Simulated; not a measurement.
All-electron atom: Pd+ in [Ar] 3d10 4s2 4p5 4d9 5s1 (not the ground configuration).

Calculated with a radial shooting solver on a logarithmic mesh with Libxc functionals: scalar-relativistic Kohn-Sham, SCAN, spin-polarised, spherical densities, finite nucleus; open shells are filled with parallel spins first (spin-orbit coupling, left out, can overturn this in heavy ions); meta-GGA in the generalised Kohn-Sham scheme; Fermi nuclear charge, rms radius 4.5318 fm.

Energy parts (hartree):
part                        energy
total                  -5044.55726
kinetic                 5232.56341
electron-nucleus      -12161.59067
Hartree                 2028.53771
exchange-correlation    -144.06771

Orbitals (lengths in bohr, moments of r in powers of bohr; <r^-3> diverges for s and p1/2; r(max) is where P^2 peaks):
| orbital | occ. | eigenvalue (hartree) | <r^-3> | r(max) | <1/r> | <r> |
|---|---|---|---|---|---|---|
| 1s up | 1 | -890.5825 | - | 0.02066 | 48.23 | 0.03186 |
| 1s down | 1 | -890.5710 | - | 0.02066 | 48.23 | 0.03186 |
| 2s up | 1 | -131.1658 | - | 0.1167 | 10.96 | 0.1382 |
| 2s down | 1 | -131.1526 | - | 0.1167 | 10.96 | 0.1382 |
| 2p up | 3 | -117.5468 | 3505 | 0.09343 | 10.58 | 0.1206 |
| 2p down | 3 | -117.5304 | 3505 | 0.09344 | 10.58 | 0.1206 |
| 3s up | 1 | -24.43581 | - | 0.3411 | 3.841 | 0.3783 |
| 3s down | 1 | -24.42450 | - | 0.3413 | 3.839 | 0.3783 |
| 3p up | 3 | -19.91706 | 620.7 | 0.3346 | 3.652 | 0.3780 |
| 3p down | 3 | -19.90175 | 620.1 | 0.3348 | 3.651 | 0.3780 |
| 3d up | 5 | -12.77339 | 84.11 | 0.2828 | 3.419 | 0.3576 |
| 3d down | 5 | -12.75258 | 84.10 | 0.2830 | 3.419 | 0.3574 |
| 4s up | 1 | -3.91195 | - | 0.8514 | 1.457 | 0.9412 |
| 4s down | 1 | -3.80315 | - | 0.8505 | 1.455 | 0.9427 |
| 4p up | 3 | -2.60460 | 100.3 | 0.9067 | 1.313 | 1.029 |
| 4p down | 2 | -2.50333 | 99.73 | 0.9083 | 1.309 | 1.032 |
| 4d up | 5 | -0.73840 | 8.322 | 1.062 | 0.9802 | 1.372 |
| 4d down | 4 | -0.65554 | 8.160 | 1.066 | 0.9722 | 1.383 |
| 5s up | 1 | -0.49737 | - | 2.320 | 0.4721 | 2.699 |

The highest occupied level is 5s up at -13.534 eV. The electron density at the nucleus is 1.359e+05 e/bohr^3 (large components only). The density falls to 0.001 e/bohr^3 at r = 3.94 bohr. Spin moment in Bohr magnetons: 3. The spin density at the nucleus is 24.87 e/bohr^3 (1s -0.48, 2s -0.01, 3s 1.63, 4s 0.22, 5s 23.51). Summed over all electrons, <r^2> = 39.90 bohr^2, which gives a Langevin (diamagnetic) susceptibility term of -31.6 x 10^-6 cm^3/mol.

Empty levels of this run are not shown, since the potential may be unsettled where no density lies.

The calculation behind this took 0.3 s of wall time on one thread (processor not recorded).
